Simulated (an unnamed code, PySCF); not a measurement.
Molecule: SnH2, charge 0, multiplicity 3. SMILES: [SnH2]
Coordinates optimised at B3LYP-D3(BJ)/def2-TZVP (unnamed code):
```xyz
3

Sn     0.0006    -0.0010    -0.0337
H      1.4723     0.0122     0.8709
H     -1.5044     0.0360     0.8136
```
Charge 0, spin multiplicity 3. This triplet is an excited state of SnH2, whose ground state is a closed-shell singlet; all values below are for the triplet.

Property: vertical ionisation energy (to the doublet state of charge +1; each state is the SCF solution reached for its spin), in eV. Cores are frozen in MP2, double hybrids, RPA and coupled cluster. Open shells: UHF or UKS. Spin-orbit coupling is left out. Frozen are the shells of the preceding noble gas and the d and f shells that filled before the atom's block. In def2 rows, elements after Kr have scalar-relativistic effective core potentials. Basis-set limits of correlation are two-point, X^-3; Hartree-Fock from the larger set. The bracket is a focal-point correction in the basis named.

```tsv
level	program	vertical ionisation energy (eV)
SVWN5/def2-TZVPD	unnamed code	7.51
r2SCAN/def2-TZVPD	unnamed code	7.54
B3LYP/def2-TZVPD	unnamed code	7.39
BHLYP/def2-TZVPD	unnamed code	7.30
M06-2X/def2-TZVPD	PySCF	7.39
CAM-B3LYP/def2-TZVPD	unnamed code	7.42
MP2/def2-TZVPPD	unnamed code	7.33
MP2/CBS(def2-TZVPPD,def2-QZVPPD)	unnamed code	7.37
RI-MP2/CBS(def2-TZVPPD,def2-QZVPPD)	unnamed code	7.37
SCS-MP2/def2-TZVPPD	unnamed code	7.23
CCSD/def2-QZVPPD	unnamed code	7.38
CCSD/CBS(def2-TZVPPD,def2-QZVPPD)	unnamed code	7.40
CCSD(T)/def2-SVPD	unnamed code	7.31
RI-MP2/CBS(def2-TZVPPD,def2-QZVPPD)+[CCSD(T)-MP2]/def2-TZVPPD	unnamed code	7.43
CCSD(T)/CBS(def2-TZVPPD,def2-QZVPPD)	unnamed code	7.43
```

For comparison, minus the highest occupied orbital energy (PySCF): 4.06 eV at M06-L/def2-TZVPD, 5.70 eV at MN15/def2-TZVPD, 4.72 eV at TPSSh/def2-TZVPD.
